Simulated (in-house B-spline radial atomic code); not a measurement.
Atomic self-consistent-field run: Fr²⁺ (an excited or competing configuration). Method: Dirac-Hartree-Fock, average of configuration, Fermi nucleus of rms radius 5.6951 fm. Calculated with a B-spline radial code for spherical atoms.

Command:
```bash
python run_scf.py task.json out
```
Settings (nuclear radius in fm, mass in u):
```
Z                87
configuration    [Xe] 4f14 5d10 6s1 6p5 6g1
hamiltonian      dirac
method           hf
spin_polarised   False
nucleus          fermi
rms_radius       5.6951
atomic_mass      223.01973
speed_of_light   137.035999084
```

Output (hartree, bohr):
```
 radial grid: 80 intervals, B-splines of order 8, outer radius 60 bohr

 iter        energy (Eh)    residual
    1      -24303.047248    1.34e+00
    2      -24305.196944    9.03e-02
    3      -24305.284179    3.12e-02
    4      -24305.293156    1.35e-02
    5      -24305.294750    2.60e-03
    6      -24305.294839    4.11e-04
    7      -24305.294841    8.87e-05
    8      -24305.294841    1.46e-05
    9      -24305.294841    6.21e-07

 total energy                    -24305.29484
 kinetic                           28921.1156
 electron-nucleus                 -61937.5039
 electron-electron                  8711.0935

 first-order corrections (not in the total)
   Gaunt                            34.2821
   retardation                      -3.6288
   frequency dependence             -0.7598
   self-energy                      26.7221
   Uehling                          -6.1374
   Wichmann-Kroll                    0.3055
   recoil                            0.0349

 orbital      occ     eigenvalue          <r>       <r^2>       <1/r>     <1/r^2>       <r^4>       r_max    small
 1s1/2      2.000     -3743.4586     0.014802 0.000305665     111.259     32461.7 2.62774e-07    0.008956  1.12e-01
 2s1/2      2.000      -691.4778    0.0614566  0.00454211     27.8218     4919.06 3.66369e-05     0.05274  2.61e-02
 2p1/2      2.000      -664.4722    0.0501796   0.0031734     27.7312     1556.07 2.14009e-05     0.03822  2.62e-02
 2p3/2      4.000      -557.4226    0.0596964  0.00434267     21.3534     625.114 3.70981e-05     0.04648  2.26e-02
 3s1/2      2.000      -174.1879     0.159639   0.0293185     10.1848     1148.62  0.00130574      0.1484  8.90e-03
 3p1/2      2.000      -161.9990     0.150617   0.0265522     10.0809     374.243  0.00112456       0.138  8.83e-03
 3p3/2      4.000      -137.4298      0.16777   0.0327283     8.41044       153.1  0.00168292      0.1545  7.80e-03
 3d3/2      4.000      -117.9148     0.145425   0.0248285     8.29244     86.4824  0.00109028      0.1195  7.66e-03
 3d5/2      6.000      -112.8382     0.150572   0.0264899     7.93623     77.6253  0.00122619       0.124  7.39e-03
 4s1/2      2.000       -44.4774     0.349791    0.138165     4.33332     302.704   0.0274008      0.3321  3.12e-03
 4p1/2      2.000       -39.0517     0.349635    0.139139     4.22257     97.5722   0.0284549      0.3291  3.02e-03
 4p3/2      4.000       -32.7549     0.383454    0.167063     3.66876     40.7923    0.040906      0.3609  2.66e-03
 4d3/2      4.000       -23.9803      0.38384    0.169903     3.47553     21.9278   0.0448935      0.3506  2.44e-03
 4d5/2      6.000       -22.7983     0.394552     0.17928     3.35158     19.6954   0.0498675      0.3603  2.35e-03
 5s1/2      2.000       -10.1919     0.756829    0.640001     1.84028     68.8059    0.579475      0.7083  8.90e-04
 5p1/2      2.000        -8.1198     0.794809    0.709278     1.73121     21.0529    0.727174      0.7344  8.10e-04
 5p3/2      4.000        -6.7694     0.871682    0.852769     1.53525     8.93864       1.053      0.8035  6.94e-04
 4f5/2      6.000       -11.2735     0.393402    0.182538     3.04478     11.3197   0.0612937       0.313  1.98e-03
 4f7/2      8.000       -10.9865     0.398955    0.187588      2.9981     10.9433    0.064625      0.3174  1.94e-03
 5d3/2      4.000        -3.6398      1.00782     1.15591     1.30312        4.04     2.06665        0.89  5.21e-04
 5d5/2      6.000        -3.4450      1.03863     1.22732     1.25746     3.61055     2.33102      0.9158  4.92e-04
 6s1/2      1.000        -2.2629      1.72962     3.33707    0.755531     12.8408     15.9298       1.579  1.98e-04
 6p1/2      1.667        -1.5989      1.93846      4.2048    0.666903     3.47527     25.7299       1.742  1.58e-04
 6p3/2      3.333        -1.3820      2.14233     5.12661    0.593036     1.47099     38.0569       1.926  1.28e-04
 6g7/2      0.444        -0.1254      14.5809     239.582   0.0842327  0.00955573     78717.1       15.52  3.40e-06
 6g9/2      0.556        -0.1254       14.576     239.441   0.0842806  0.00957052     78636.5       15.51  3.41e-06
```

Cost of the run: 2.1 s on 1 thread of x86-64 server CPU (shared host).

For the Dirac Hamiltonian the kinetic term is c α·p + (β - 1)c².
